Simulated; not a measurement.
Reactions of C2H6GeSi (`C#[C][GeH2][SiH3]`).

Program: an electronic-structure code. Geometries: PBE0-D4/def2-TZVP. ΔE: electronic, gas phase. CBS: MP2 limit from def2 TZ/QZ plus the TZ coupled-cluster correction, frozen cores. This one scheme is used for every species. Functionals use def2-TZVPP. def2 core potentials past Kr. For As, Ge, Sn outer-core shells are correlated without core-valence functions, which leaves a few kJ/mol of doubt a bond. Scalar relativity is left out up to krypton. One conformer a species, not always the lowest.

```tsv
reaction	ωB97X-V (eV)	HF/CBS(def2) (eV)	PBE0-D4 (eV)	PBE-D4 (eV)
`C#[C][GeH2][SiH3]` + `C[S][Sn][OH]` → `C[S][Sn][O][SiH3]` + `C#[C][GeH3]`	-0.91	-1.22	-0.79	-0.71
`C#[C][GeH2][SiH3]` + `NB(N)O` → `NB(N)O[SiH3]` + `C#[C][GeH3]`	-0.80	-1.07	-0.66	-0.59
`C#[C][GeH2][SiH3]` + `N[AsH2]` → `N[AsH][SiH3]` + `C#[C][GeH3]`	-0.07	-0.08	-0.06	-0.06
`C#[C][GeH2][SiH3]` + `F[SiH3]` → `F[SiH2][GeH2][SiH3]` + acetylene	0.03	0.19	-0.06	-0.10
`C#[C][GeH2][SiH3]` + SiH₄ → `[SiH3][GeH2][SiH3]` + acetylene	-0.03	0.11	-0.12	-0.15
`C#[C][GeH2][SiH3]` + `C[SiH2][SiH2]F` → `C[SiH2][SiH](F)[SiH3]` + `C#[C][GeH3]`	0.17	0.22	0.15	0.13
`C#[C][GeH2][SiH3]` + `CC1BO1` → `CC1([SiH3])BO1` + `C#[C][GeH3]`	0.27	0.27	0.34	0.34
`C#[C][GeH2][SiH3]` + `C=CCN` → `C#CC(N)C=C` + `[SiH3][GeH3]`	0.30	0.38	0.27	0.26
`C#[C][GeH2][SiH3]` + `C#CO` → `C#C[O][GeH2][SiH3]` + acetylene	-0.25	-0.25	-0.19	-0.21
`C#[C][GeH2][SiH3]` + HCl → `[SiH3][GeH2][Cl]` + acetylene	-0.58	-0.69	-0.57	-0.56
```

Task: Give the CCSD(T)/CBS values in the same order. (Estimate.)

Result: the program gave: -0.94, -0.79, -0.07, 0.03, -0.05, 0.20, 0.27, 0.35, -0.21, -0.53 eV.

Largest T1 diagnostic: 0.016, for `C[S][Sn][OH]`.

Wall-clock times of runs on species here (2 to 14 atoms): PBE-D4/def2-TZVPP single point (24 runs), 0.25 to 6 s each on 2 to 4 threads, plus one NVIDIA H100 GPU for 2 of the runs; PBE0-D4/def2-TZVP vibrational analysis (18 runs), 1.5 s to 4 min each on 2 to 4 threads. They ran on various AMD EPYC, Arm Neoverse and Intel Xeon processors (where recorded). Some hosts and some GPUs were shared, and the program was a development build.
